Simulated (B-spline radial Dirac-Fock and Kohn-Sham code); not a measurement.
Dipole and non-dipole photoemission parameters of Sg³⁺ 5s

System: seaborgium as Sg³⁺, [Rn] 5f14 6d3 (predicted ground configuration); threshold 621.0 eV (orbital energy of the model). Level of theory: Dirac-Hartree-Slater photoionisation with a Latter tail; cross sections with all multipoles, angular parameters from the dipole term and its interference with E2; a B-spline atomic structure program.

For linearly polarised light dσ/dΩ = σ/(4π) [1 + β P₂(cos θ) + (δ + γ cos²θ) sin θ cos φ], with θ from the polarisation vector and φ the angle between the beam and the projection of the electron momentum on the plane normal to the polarisation.

```
hν (eV)  σ (kb)      β      γ
    800    25.1  0.013  0.164
    835    23.8  0.084  0.208
   1080    17.4  0.470  0.470
 1253.6    14.4  0.643  0.597
   1440    12.0  0.778  0.693
 1486.9    11.5  0.806  0.712
   2000    7.75  1.039  0.854
 2984.4    4.31  1.242  0.913
   3030    4.21  1.249  0.911
   4320    2.47  1.388  0.840
   6090       ?      ?      ?
   7880   0.912  1.534  0.493
 8047.8   0.880  1.539  0.477
   8090   0.873  1.540  0.473
   9800   0.631  1.576  0.324
  10400   0.570  1.587  0.276
  12000   0.445  1.612  0.162
  12200   0.432  1.614  0.149
  13500   0.361  1.630  0.071
```

Q: Give the values at 6090 eV.

A: σ = 1.41 kb, β = 1.481, γ = 0.674.

Values without a named source are computed, but for edge energies of neutral atoms, which are taken from tables.
